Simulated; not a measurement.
CoCp(CO)2 (C7H5CoO2), relaxed as a triplet with UKS PBE-D4/def2-SVP, starting from the PBE-D4/def2-SVP geometry of the neutral singlet. Force threshold 0.02 eV/Å.

The relaxation made no stability test and no search for a lower SCF solution. At PBE-D4/def2-SVP a singlet of charge 0 lies 1.32 eV below the triplet, each at its own geometry.

Start:

Cartesian coordinates in Å:
```
Co 0.161 -0.690 0.035
C 0.017 1.053 1.132
C -1.280 0.768 0.556
C -1.111 0.728 -0.850
C 0.284 1.023 -1.149
C 0.970 1.264 0.074
H 0.231 1.130 2.206
H -2.206 0.585 1.112
H -1.887 0.505 -1.592
H 0.721 1.061 -2.154
H 2.028 1.521 0.193
C 0.546 -1.760 1.332
O 0.809 -2.477 2.212
C 0.308 -1.935 -1.152
O 0.408 -2.774 -1.954
```

```csv
step,energy (eV),largest force component (eV/Å),SCF passes
1,-49029.2285,3.177,66
2,-49029.8991,1.556,43
3,-49030.1890,0.779,35
4,-49030.2261,0.613,27
5,-49030.2398,0.322,29
6,-49030.2482,0.149,30
7,-49030.2519,0.097,30
8,-49030.2558,0.211,26
9,-49030.2585,0.293,29
10,-49030.2604,0.271,26
11,-49030.2607,0.209,27
12,-49030.2620,0.116,28
13,-49030.2627,0.035,26
14,-49030.2632,0.019,28
15,-49030.2636,0.068,28
16,-49030.2639,0.048,27
17,-49030.2646,0.122,29
18,-49030.2648,0.040,27
19,-49030.2650,0.029,28
20,-49030.2651,0.021,28
21,-49030.2652,0.033,30
22,-49030.2652,0.014,19
```

Force components are those of the run's own axes.

End:

```xyz
15

Co    0.501   -0.781   -0.083
C    -0.081    1.096    1.146
C    -1.222    0.598    0.433
C    -0.950    0.713   -0.970
C     0.391    1.174   -1.124
C     0.932    1.401    0.192
H     0.026    1.141    2.237
H    -2.165    0.261    0.881
H    -1.635    0.438   -1.782
H     0.905    1.358   -2.075
H     1.936    1.782    0.419
C     0.892   -1.725    1.421
O     1.009   -2.403    2.356
C    -0.037   -2.091   -1.220
O    -0.502   -2.962   -1.831
```

By distances, no bond broke or formed. The bond that changes most is Co1–C2, from 2.06 to 2.32 Å (atoms count from 1).

The force fell under the threshold at step 14, but the optimiser went on and released 0.002 eV more. No frequencies were taken in this run, so the end may be a saddle point.

It took 89 s on 4 threads of Arm Neoverse V2 on a shared host.
